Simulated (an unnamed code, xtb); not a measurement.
PBE against PBE0 for isotetrasilane (SMILES [SiH3][SiH]([SiH3])[SiH3]), multiplicity 1. Each level is taken at its own relaxed geometries (xtb for GFN2-xTB; the unnamed code for the rest; where no basis is named, def2-TZVP; DFT functionals carry a dispersion term only where D3 is named).

The structure compared is the lowest at PBE0 among those that both levels reach and that pass the checks made (modes over 15 cm⁻¹, clear bonding, no singlet with degenerate open orbitals and, where defined, T1 under 0.022 for singlets or 0.03 for open shells and <S²> within 0.1 of the pure value). Its geometry at PBE0:

```xyz
14

Si     0.0161     2.0723    -0.7969
Si     0.0452     0.2026     0.6120
Si     1.8975    -1.1458     0.1301
Si    -1.9351    -1.0236     0.3736
H      1.2615     2.8704    -0.6365
H     -0.0834     1.6290    -2.2137
H     -1.1508     2.9429    -0.4897
H      0.1493     0.6710     2.0262
H      3.1622    -0.3794     0.2939
H      1.8136    -1.6268    -1.2754
H      1.9359    -2.3273     1.0337
H     -1.9329    -2.2059     1.2769
H     -3.1174    -0.1798     0.6960
H     -2.0614    -1.4999    -1.0302
```
Charge 0, spin multiplicity 1.

| quantity | GFN2-xTB | PBE | PBE0 | PBE − PBE0 |
|---|---|---|---|---|
| mean Si–H bond (Å) | 1.467 | 1.498 | 1.488 | +0.009 |
| mean Si–Si bond (Å) | 2.328 | 2.350 | 2.341 | +0.009 |
| highest mode (cm⁻¹) | 2242 | 2168 | 2228 | -60 |
| harmonic zero-point energy (kcal/mol) | 49.75 | 50.69 | 52.31 | -1.62 |

The ab initio and DFT runs are restricted. Only some starts were tried; other isomers or loose complexes may lie lower. Modes are matched by rank, not by symmetry. 

PBE0 is itself an approximate functional, so these are differences between two approximations. Differences are taken before rounding.
Bonds are judged by distance (1.2 times the sum of covalent radii, 1.32 for bridging hydrogen, 1.5 where pieces are held stiffly; atoms across a flat four-ring of two O, N, S or halogen bridges, and doubly bridged s-block atoms, are not joined).
